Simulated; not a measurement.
`B[SiH2]CS` → `[SiH3]CBS`  (isomerisation)

Program: an electronic-structure code. Geometries: PBE0-D4/def2-TZVP. ΔE: electronic, gas phase. CCSD(T)/CBS adds triple-zeta CCSD(T) − MP2 to the extrapolated MP2 energy (def2 sets, frozen cores). Functionals use def2-TZVPP. One conformer a species, not always the lowest.

```csv
level,ΔE (kcal/mol)
PBE0-D4,-48.5
CCSD/def2-SVP,-51.5
```

**Question.** What does CCSD(T)/CBS give? (Estimate.)

**Answer.** The calculation gave: -47.8 kcal/mol. The listed levels differ from it by -0.7, -3.7 kcal/mol.

Largest T1 diagnostic among the species: 0.013.

At CCSD(T), def2-SVP lies −4.5 kcal/mol from the extrapolated value and def2-TZVPP −0.6 kcal/mol. In def2-TZVPP, CCSD(T) changes the Hartree–Fock value by −3.0 kcal/mol (the triples alone add −0.8 kcal/mol) and MP2 changes it by −5.1 kcal/mol. Leaving LDA and LC-ωPBE aside and taking each functional with its dispersion term where it has one, the values, not all of them listed here, spread over 3.0 kcal/mol, from B97M-V to ωB97X-V. LDA lies −3.2 kcal/mol from PBE without D4.

CCSD(T)/CBS has its own doubt, a few kJ/mol and more with outer-core shells, so smaller differences from it don't rank the levels.

Wall-clock times of runs on species here (11 atoms): LC-wPBE/def2-TZVPP single point (2 runs), 4.3 to 4.8 s each; PBE0-D4/def2-TZVPP single point (2 runs), 4.9 to 6 s each; PBE0-D4/def2-TZVP relaxation (2 runs), 56 to 63 s each; CCSD(T)/def2-TZVPP single point (2 runs), 7.6 to 10 min each. They ran on 2 threads of Arm Neoverse V1. The hosts were shared, and the program was a development build.
